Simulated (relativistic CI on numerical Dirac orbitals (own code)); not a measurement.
# Inner-shell lines of Nb13+

Computed by Dirac-Coulomb-Breit CI, orbitals from a KLI potential per configuration, a model potential for QED, unscaled Slater integrals (own radial code, finite nucleus).

CI space (outside the closed core 1s2 2s2 3s2 3p6 3d10): 2p6, 2p5 4s, 2p5 4d. Levels of other configurations are missing.

The table holds the strongest lines. The upper levels have an inner-shell vacancy. Auger decay, open to those above the ionisation limit, is not computed, and radiative decays to configurations outside the model are missing too. Absolute energies can be off by a few tenths of a per cent, and with unscaled integrals term splittings come out 10 to 25 % too wide, so close lines can change order. LS names give the leading component, which can be well under half, for lower levels too. Brackets number the levels in order of energy.

```
  λ (Å)              Upper         Lower   A (s⁻¹)  gA (s⁻¹)
5.24303   2p5 4s 1P°_1 [3]  2p6 1S_0 [1]  1.12e+12  3.37e+12
5.07956   2p5 4d 3P°_1 [5]  2p6 1S_0 [1]  7.41e+10  2.22e+11
5.07217  2p5 4d 1P°_1 [11]  2p6 1S_0 [1]  2.18e+13  6.55e+13
5.04197  2p5 4s 3P°_1 [13]  2p6 1S_0 [1]  2.45e+11  7.35e+11
4.88644  2p5 4d 3D°_1 [17]  2p6 1S_0 [1]  1.21e+13  3.63e+13
```

Run time: the run behind this took 0.2 s of wall time on one thread (processor not recorded).
